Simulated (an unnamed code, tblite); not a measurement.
Removing an electron: cis-Si(SMe2)2F4 (C4H12F4S2Si). Total charge 0; singlet. Geometry: PBE-D4/def2-SVP. The unnamed code, gas phase; energy differences of separate SCF runs; the oxidised species was run as a doublet alone.

```csv
atom,x (Å),y (Å),z (Å)
Si1,0.193,-0.516,0.799
S2,0.258,-0.866,-1.721
C3,-0.693,-2.410,-1.825
C4,1.950,-1.504,-1.885
H5,-0.336,-3.106,-1.042
H6,-0.598,-2.848,-2.837
H7,-1.743,-2.141,-1.617
H8,2.127,-2.260,-1.097
H9,2.103,-1.921,-2.898
H10,2.622,-0.643,-1.715
F11,0.077,-0.073,2.391
S12,-0.619,1.828,0.232
C13,0.550,2.792,1.234
C14,-2.095,1.889,1.289
H15,0.627,2.333,2.238
H16,0.223,3.848,1.289
H17,1.528,2.715,0.727
H18,-1.838,1.491,2.289
H19,-2.480,2.925,1.346
H20,-2.840,1.224,0.818
F21,0.730,-2.078,0.937
F22,1.679,0.191,0.490
F23,-1.426,-0.869,0.558
```

The xTB rows come from tblite. Correlated methods freeze 23 core orbitals.

| level | −HOMO (eV) | vertical IE (eV) | −LUMO (eV) | HOMO–LUMO gap (eV) |
| --- | --- | --- | --- | --- |
| GFN1-xTB | 11.44 | 13.95 | 5.81 | 5.63 |
| GFN2-xTB | 10.33 | 12.76 | 5.74 | 4.59 |
| PBE0-D4/def2-TZVP | 7.43 | 9.08 | -0.13 | 7.56 |

(1) Estimate the rows for PBE-D4/def2-TZVP, B2PLYP/def2-TZVP.

Answers

(1) 
```
           level  −HOMO (eV)  vertical IE (eV)  −LUMO (eV)  HOMO–LUMO gap (eV)
PBE-D4/def2-TZVP        6.17              8.62        0.84                5.34
B2PLYP/def2-TZVP           –              9.18           –                   –
```

  Raw xTB energy differences between charge states are shifted by several eV; the methods need an empirical correction for them.

Cost: timed runs behind this (inputs of 23 atoms), wall time on Arm Neoverse V2. For example: PBE-D4/def2-TZVP single point in the unnamed code (2 runs), 9 to 16 s each on 4 threads; PBE0-D4/def2-TZVP single point in the unnamed code (2 runs), 18 to 36 s each on 4 threads. The times give a sense of scale, and aren't a controlled comparison. The hosts were shared, and the unnamed code was a development build.
